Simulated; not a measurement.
Results of a calculation; reference values are marked as such.
All-electron atom: Pa4+ in [Rn] 5f1. Code: a radial shooting solver on a logarithmic mesh with Libxc functionals. Model: scalar-relativistic Kohn-Sham, LDA (Slater exchange, Perdew-Wang correlation), spin-polarised, spherical densities, finite nucleus; open shells are filled with parallel spins first (spin-orbit coupling, left out, can overturn this in heavy ions); Fermi nuclear charge, rms radius 5.6995 fm.

Normalised radial functions P(r) = r R(r), r in bohr:

r	5d up	5d down	5f up
0.002146	0.0002	0.0002	0.0000
0.003385	0.0006	0.0006	0.0000
0.005299	0.0020	0.0020	0.0000
0.00836	0.0064	0.0064	0.0001
0.01319	0.0202	0.0203	0.0003
0.02064	0.0581	0.0582	0.0015
0.03257	0.1512	0.1514	0.0067
0.05139	0.3208	0.3212	0.0275
0.08043	0.4727	0.4733	0.0919
0.1269	0.2919	0.2922	0.2394
0.2002	-0.3788	-0.3794	0.4169
0.3134	-0.6311	-0.6318	0.3618
0.4944	0.3648	0.3657	-0.1379
0.7801	1.2214	1.2222	-0.7466
1.221	0.7823	0.7811	-0.8877
1.926	0.1663	0.1661	-0.5638
3.039	0.0091	0.0092	-0.1842
4.757	0.0001	0.0001	-0.0227
7.506	0.0000	0.0000	-0.0005

5d up: eigenvalue -131.20 eV, 2 radial nodes at r = 0.158, 0.435 bohr, <r> = 0.903 bohr, 90 % of the charge inside 1.31 bohr. 5d down: eigenvalue -130.68 eV, 2 radial nodes at r = 0.158, 0.435 bohr, <r> = 0.902 bohr, 90 % of the charge inside 1.31 bohr. 5f up: eigenvalue -38.511 eV, 1 radial node at r = 0.448 bohr, <r> = 1.38 bohr, 90 % of the charge inside 2.17 bohr.

Timing: the calculation behind this took 0.36 s (wall time) on one thread (processor not recorded).
